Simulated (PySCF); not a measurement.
# At(CH3)I2 at several levels of theory

Computed with PySCF 2.14.0 (density fitting, no spin-orbit coupling) at the geometry relaxed with BP86:

```xyz
7
At(CH3)I2 (singlet)
At    0.1463    0.0000   -0.1516
C     2.4423    0.0000   -0.2807
H     2.6855    0.0000   -1.3564
H     2.7453    0.9269    0.2367
H     2.7453   -0.9269    0.2367
I     0.0866    3.0215   -0.1500
I     0.0866   -3.0215   -0.1500
```

| level | basis | state | HOMO (eV) | gap (eV) | charge on At1 (e) | dipole about the centre of mass (D) | largest force component (eV/Å) |
| --- | --- | --- | --- | --- | --- | --- | --- |
| BP86 | At def2-SVP with ECP60, C def2-SVP, H def2-SVP, I def2-SVP with ECP28 | singlet | -6.00 | 1.76 | 0.40 | 2.08 | 0.01 |
| CAM-B3LYP | the same | singlet | -8.18 | 5.38 | 0.46 | 2.28 | 0.32 |
| M06-L | the same | singlet | -5.92 | 2.04 | 0.46 | 1.94 | 0.33 |
| TPSSh | the same | singlet | -6.45 | 2.51 | 0.42 | 2.22 | 0.28 |
| PBE | the same | singlet | -5.88 | 1.79 | 0.40 | 2.01 | 0.07 |

Charges are Mulliken's, which hang on the basis. The relaxation used the grid (50, 194), these runs (75, 302) or, all-electron (x2c bases, spin-free X2C Hamiltonian), (99, 590).

Problem. What does BP86 with At def2-TZVP with ECP60, C def2-TZVP, H def2-TZVP, I def2-TZVP with ECP28 give here?

Solution. state singlet, HOMO (eV) -6.11, gap (eV) 1.88, charge on At1 (e) 0.49, dipole about the centre of mass (D) 2.12, largest force component (eV/Å) 0.34. Time: 18 s on 2 threads of Arm Neoverse V2, on a shared host, from free ions and atoms.

In the first row's basis the gap widens with exact exchange: 1.8 to 2.0 eV for BP86, PBE, M06-L (none); 2.5 eV for TPSSh (a fixed share); 5.4 eV for CAM-B3LYP (rising or full at long range).
